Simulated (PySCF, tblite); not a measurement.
Isomers of C3H10NOSi2 (doublet state), one GFN2-xTB conformer each. Single-point energies are computed at B3LYP/pcH-1 (PySCF, gas phase, no added dispersion term), electronic only. GFN2-xTB treats the open shell by occupation alone, and not every SCF solution was tested for stability.

Problem. Rank them by B3LYP/pcH-1 energy, lowest first (kcal/mol).
A. `[OH:1][CH:2][NH:3][SiH:4]1[CH2:5][SiH2:6][CH2:7]1` (doublet state) with H–O1–C2–N3 34°, O1–C2–N3–Si4 -1°, C2–N3–Si4–C5 -71°
B. `[CH2:1][C@@H:2]1[CH2:3][Si@H:4]([NH:5][SiH3:6])[O:7]1` (doublet state) with H–C1–C2–C3 80° and -93°, C3–Si4–N5–Si6 -57°
C. `[CH3:1][C@@H:2]1[CH2:3][Si@H:4]([NH:5][SiH2:6])[O:7]1` (doublet state) with C3–Si4–N5–Si6 -57°, Si4–N5–Si6–H -175° and -50°

Solution. C (0.0), B (13.8), A (34.2).

As drawn, the lowest has an Si–O bond, which the highest lacks; the highest has an O–H bond, which the lowest lacks. GFN2-xTB itself gives, in the same order: 0.0, 15.5, 62.9. Both levels put the same isomer lowest; measured from each level's own lowest isomer, the values differ by up to 28.7 kcal/mol (O[CH]N[SiH]1C[SiH2]C1: 62.9 against 34.2).

Problem. What happens when harmonic zero-point energies from GFN2-xTB frequencies are added?

Solution. 
| SMILES | ZPE (kcal/mol) | electronic (kcal/mol) | with ZPE (kcal/mol) |
| --- | --- | --- | --- |
| C[C@@H]1C[Si@H](N[SiH2])O1 | 78.9 | 0.0 | 0.0 |
| [CH2][C@@H]1C[Si@H](N[SiH3])O1 | 74.7 | 13.8 | 9.6 |
| O[CH]N[SiH]1C[SiH2]C1 | 76.3 | 34.2 | 31.5 |

The zero-point energies span 4.2 kcal/mol. The order is unchanged.

Problem. As an exercise, what shares would exp(−E/RT) give at 2000 K from these electronic energies alone (no entropy, no degeneracies)?

Solution. RT = 3.974 kcal/mol: C[C@@H]1C[Si@H](N[SiH2])O1 97.0 %, [CH2][C@@H]1C[Si@H](N[SiH3])O1 3.0 %, O[CH]N[SiH]1C[SiH2]C1 under 0.1 %.

Wall time of the runs with 17 atoms in the input: PySCF (3 runs), 1.9 to 2 min each. They ran on one thread of Arm Neoverse V1. Each time covers all that its run computed. The hosts were shared, so the times are rough.
